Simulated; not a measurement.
Reactions of C$_{2}$H$_{4}$BI (`C=CBI`).

Gas-phase electronic energies from the program, PBE0-D4/def2-TZVP geometries. CCSD(T)/CBS is the MP2 limit (def2-TZVPP, def2-QZVPP) plus CCSD(T) − MP2 in def2-TZVPP, frozen cores. This one scheme is used for every species, atoms too. DFT in def2-TZVPP. Open shells (•) are unrestricted, without spin–orbit coupling. Spin–orbit coupling would lower the free atoms: a little for B, C; strongly for I. def2 core potentials past Kr. For Br, I, In, Se outer-core shells are correlated without core-valence functions, so the limit isn't a true one: a few kJ/mol of doubt a bond, and 10 to 20 or more in all where bonds break to atoms. Scalar relativity is left out up to krypton. Each species was taken in one conformer, which may not be the lowest.

| reaction | PBE0-D4 (kJ/mol) | MP2/CBS(def2) (kJ/mol) | CCSD(T)/CBS(def2) (kJ/mol) |
| --- | --- | --- | --- |
| `C=CBI` + `FCc1ccccc1` → `FCBI` + `C=Cc1ccccc1` | 14 | 17 | 18 |
| `C=CBI` + H₂ → `BC=C` + HI | 64 | 79 | 65 |
| `C=CBI` + `[F][InH][F]` → `BC=C` + `[F][In]([F])[I]` | -38 | -46 | -46 |
| `C=CBI` + `C#CCO` → `C#CCOC=C` + `BI` | 79 | 87 | 82 |
| `C=CBI` + H₂Se → `C=CB[SeH]` + HI | -12 | -5 | -9 |
| `C=CBI` + `C=CCC` → `C=CBC=C` + `CCI` | 66 | 65 | 62 |
| `C=CBI` + HBr → `C=CBBr` + HI | -14 | -9 | -12 |
| `C=CBI` + H₂ → `BI` + `C=C` | 18 | 23 | 14 |
| `C=CBI` + `CC[SeH]` → `C=C[Se]CC` + `BI` | 63 | 58 | 61 |
| `C=CBI` → B• + 2 C• + 4 H• + I• | 3065 | 3092 | 3029 |

Largest T1 diagnostic: 0.017, for `[F][InH][F]`.

Wall-clock times of runs on species here (2 to 16 atoms): PBE0-D4/def2-TZVPP single point (22 runs), 0.05 to 12 s each on 2 to 4 threads, plus one NVIDIA H100 GPU for 2 of the runs; PBE0-D4/def2-TZVP vibrational analysis (20 runs), 0.15 s to 10 min each on 2 to 4 threads, plus one NVIDIA H100 GPU for one of the runs. They ran on various AMD EPYC, Arm Neoverse and Intel Xeon processors (where recorded). Some hosts and some GPUs were shared with other jobs. The program was a development build.
